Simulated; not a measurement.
C₂H₉NSi, closed shell: at the start structure of a reaction step.

Input (in.yaml):

```yaml
crystal:
  periodic: [false, false, false]
  atoms:
    - {symbol: Si, position_ang: [-1.072714, 0.377842, 0.430029]}
    - {symbol: C, position_ang: [0.344109, -0.827237, 0.625598]}
    - {symbol: C, position_ang: [1.642215, -0.343632, -0.016524]}
    - {symbol: H, position_ang: [1.960624, 0.617514, 0.397519]}
    - {symbol: H, position_ang: [-0.729251, 1.603530, 1.220037]}
    - {symbol: H, position_ang: [-2.342422, -0.173787, 0.977670]}
    - {symbol: N, position_ang: [-1.366934, 0.681967, -1.242692]}
    - {symbol: H, position_ang: [0.492776, -0.999826, 1.697837]}
    - {symbol: H, position_ang: [0.041631, -1.787536, 0.195112]}
    - {symbol: H, position_ang: [1.527795, -0.216499, -1.096660]}
    - {symbol: H, position_ang: [2.459864, -1.052340, 0.138310]}
    - {symbol: H, position_ang: [-0.668652, 1.149340, -1.799163]}
    - {symbol: H, position_ang: [-2.289042, 0.970562, -1.527372]}
basis:
  gaussian: {orbitals: def2-TZVPP}
hamiltonian: {xc: {name: B97M-V}}
```

Launched with

```bash
dft run in.yaml --threads 4 --pin off --events-out ev --progress --plain --max-ram 9574MiB
```

What the program printed:

```
Functional definition: B97M-V
  name "B97M-V"
  cite "Mardirossian & Head-Gordon, J. Chem. Phys. 142, 074111 (2015) doi:10.1063/1.4907719"
  cite "Becke, J. Chem. Phys. 107, 8554 (1997) doi:10.1063/1.475007"
  cite "Vydrov & Van Voorhis, J. Chem. Phys. 133, 244103 (2010) doi:10.1063/1.3521275"
  # Of w^i u^j: cxij and so on, Table III.
  parameter cx00 = 1.000
  parameter cx01 = 1.308
  parameter cx02 = 1.901
  parameter cx10 = 0.416
  parameter cx11 = 3.070
  parameter css00 = 1.000
  parameter css02 = -1.855
  parameter css10 = -5.668
  parameter css32 = -20.497
  parameter css42 = -20.364
  parameter cos00 = 1.000
  parameter cos01 = 1.573
  parameter cos03 = -6.298
  parameter cos10 = 2.535
  parameter cos32 = -6.427
  parameter b = 6.0
  parameter c = 0.01
  gx(w, u) = cx00 + cx01*u + cx02*u^2 + (cx10 + cx11*u)*w
  gss(w, u) = css00 + css02*u^2 + css10*w + (css32*w^3 + css42*w^4)*u^2
  gos(w, u) = cos00 + cos01*u + cos03*u^3 + cos10*w + cos32*w^3*u^2
  exchange = spin_sum(e_x_unif_s*gx(b97_w, b97_u_x))
  correlation = spin_sum(e_c_pw_mod_same_spin*gss(b97_w, b97_u_same))
      + integral(e_c_pw_mod_opposite_spin*gos(b97_w_opposite, b97_u_opposite)) + vv10(b, c)
1334 factors; their error is unknown
mean field evaluation 1: about -11574.5331 eV, gradient 8.2e1 eV
mean field evaluation 2: about -11549.1779 eV, gradient 1.2e2 eV
mean field evaluation 4: about -11588.9235 eV, gradient 7.6e0 eV
mean field evaluation 8: about -11589.0651 eV, gradient 2.8e-1 eV
mean field evaluation 16: about -11589.0272 eV, gradient 3.7e-4 eV
mean field -11589.02715938 eV, -425.8888927825 hartree, gradient 1.9e-5 eV, S^2 0.000000; 0 other end points of the search recorded, 0 dependent functions left out
reference -11589.02722520 eV, -425.8888952013 hartree; 21, 21 occupied and 240, 240 virtual orbitals, 1334 factors
Total energy: -11589.02722520 eV, -425.8888952013 hartree
```

The lines “mean field evaluation” count trial sets of orbitals through the whole run, from several starts and some on an approximate energy, so they need not fall steadily or lie above the final value.

Hardware: 4 CPU threads of an Arm Neoverse V1, shared host. Wall time about 9.5 s.
